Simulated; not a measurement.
Input:

```yaml
crystal:
  periodic: [false, false, false]
  atoms:
    - { symbol: Al, position_ang: [0.0, 0.0, 0.0] }
    - { symbol: Cl, position_ang: [0.0, 0.0, 2.58] }
    - { symbol: F, position_ang: [1.4635, 0.0, -0.845] }
    - { symbol: F, position_ang: [-1.4635, 0.0, -0.845] }
    - { symbol: H, position_ang: [0.0777, -1.7634, 0.5865] }
    - { symbol: H, position_ang: [0.0662, -1.5022, 1.5585] }
basis:
  gaussian: { orbitals: def2-SVPD }
hamiltonian:
  xc: pbe0
  dispersion: d4
relax:
  f_tol: 0.15
  max_steps: 25
  restrain:
    - { distance: [0, 4], at: 1.56, k: 30.0 }
    - { distance: [5, 1], at: 1.37, k: 30.0 }
    - { distance: [0, 1], at: 3.43, k: 30.0 }
    - { distance: [5, 4], at: 1.86, k: 30.0 }
```

Launched with:

```bash
$ dft run input.yaml --threads 4 --pin off --max-ram 5120MiB --backend cpu --events-out ev --progress --plain --runs-dir out
```

Hardware: 4 threads of Arm Neoverse V1, with other jobs on the host.

Q: Roughly how long does this run take, and how much memory?

A: 13 s, with a peak of 0.24 GiB, for 8 ionic steps.
